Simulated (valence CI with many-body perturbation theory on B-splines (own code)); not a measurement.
Results of a calculation; reference values are marked as such.
**Hs⁷⁵⁺: what the settings do**

Method: configuration interaction combined with many-body perturbation theory (CI+MBPT): five valence electrons over a frozen Dirac-Fock core [Ar] 3d10, radial functions for each j: 6 s, 6 p, 5 d, 3 f, 1 g, with the one-electron correlation potential Σ1 (screened to all orders), the two-electron term Σ2, the three-electron term Σ3, Breit, model QED; selected single and double excitations, second order for the rest, scaled by the run's own slope (own B-spline code, finite nucleus).

No measured spectrum was set against this ion. As an estimate, large intervals hold to a few tenths of a per cent, small ones and those within an open d or f shell to about a per cent. Among the levels kept, up to 460 cm⁻¹ of a level comes from second order outside the variational space, and about a tenth of that is noise between levels of different J, which matters for small intervals.

The reference run has the lowest level (4s^2 4p1/2^2 4p3/2) J=3/2 and an ionisation energy of 5977.49 eV. Its largest variational space holds 9999 state functions.

Levels are named by their leading jj configuration (3d3/2^4 stands for four electrons in 3d with j = 3/2), which in mixed levels can hold well under half, so a name can repeat and another be missing. Letters in brackets count levels of one name in rising energy.

Changed runs:
A. orbitals per symmetry with explicit Σ2 and valence Breit (the others get mean screening factors) 5 → 3; natural orbitals for correlation on → off
B. cutoff of virtual states (hartree) 23328 → 21360; core polarisation of operators on → off
C. factor on the speed of light 1 → 10; QED terms on → off; scale of Σ2 1 → 0.5
D. box radius (bohr) 1.508 → 0.31 (bad on purpose)

Excitation energies of the reference run in cm⁻¹, and shifts in cm⁻¹:

```
                             Level  Reference      A        B
        (4s^2 4p1/2^2 4d3/2) J=3/2    2279390   +5.6     -3.5
        (4s^2 4p1/2^2 4d5/2) J=5/2    3531850    -86     -3.7
        (4s^2 4p1/2^2 4f5/2) J=5/2    5964050   -465     -4.8
        (4s^2 4p1/2 4p3/2^2) J=3/2    6081940   -883      -12
        (4s^2 4p1/2 4p3/2^2) J=5/2    6159330   -592      -12
        (4s^2 4p1/2 4p3/2^2) J=1/2    6246610   -409      -12
        (4s^2 4p1/2^2 4f7/2) J=7/2    6372330   -466     -4.4
        (4s 4p1/2^2 4p3/2^2) J=5/2    7706110  -1130     +0.5
        (4s 4p1/2^2 4p3/2^2) J=1/2    7917140   -668        0
        (4s 4p1/2^2 4p3/2^2) J=3/2    7929610   -799     -0.8
(4s^2 4p1/2 4p3/2 4d3/2) J=5/2 [a]    8341850   -967      -16
(4s^2 4p1/2 4p3/2 4d3/2) J=3/2 [a]    8356700  -1032      -15
            Ionisation energy (eV)    5977.49  -0.30  -0.0005
```

Run C ends with another lowest level, (4s^2 4p1/2 4p3/2^2) J=3/2, and an ionisation energy of 5804.78 eV.

Run D: It gave no result. The program said: "need at least one array to concatenate".

Time and hardware: 5 timed runs behind this (1 unconverged or failed) lasted 12 to 36 s of wall time each (median 34 s), on one thread of Arm Neoverse V1. The hosts were shared, so the times are rough.
